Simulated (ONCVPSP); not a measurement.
# Pseudopotential generation for Zn (Z = 30): ONCV, LDA (Perdew-Wang 92), scalar-relativistic.

ONCVPSP 4.0.1 input, shortened (lines: element, Z, core and valence counts, functional; n l f; lmax; l rc ep ncon nbas qcut; lloc lpopt rc5 dvloc0; l nproj debl; icmod fcfact rcfact), LDA (Perdew-Wang 92), scalar-relativistic:

```
  Zn 30.00    3    4  -001012      upf
    1    0    2.00
    2    0    2.00
    2    1    6.00
    3    0    2.00
    3    1    6.00
    3    2   10.00
    4    0    2.00
    2
    0    1.00    0.00    4    6   10.10
    1    0.90    0.00    4    9   18.10
    2    0.75    0.00    5    9   22.00
    4    5    0.50    0.00
    0    2    1.10
    1    1    1.00
    2    1    3.20
    3    3.25    1.25
```

All-electron outer shells of the reference configuration (LDA (PZ), scalar-relativistic, ld1.x):

```
shell  level (eV)  outermost node (bohr)  outermost maximum (bohr)
   2p    -1003.46                      –                      0.15
   3s     -128.62                   0.28                      0.59
   3p      -83.26                   0.25                      0.59
   3d      -10.42                      –                      0.56
   4s       -6.23                   0.85                      2.09
```

Q: Does the generator finish with these settings?

A: No. ONCVPSP 4.0.1 stopped with "test_data: must have ncon+3 <= nbas <= ncon+5, l= 0": the input breaks a rule of the program on the basis size: nbas must lie between ncon + 3 and ncon + 5.

Cost: the ONCVPSP run behind this lasted 0.01 s of wall time on one thread (processor not recorded).
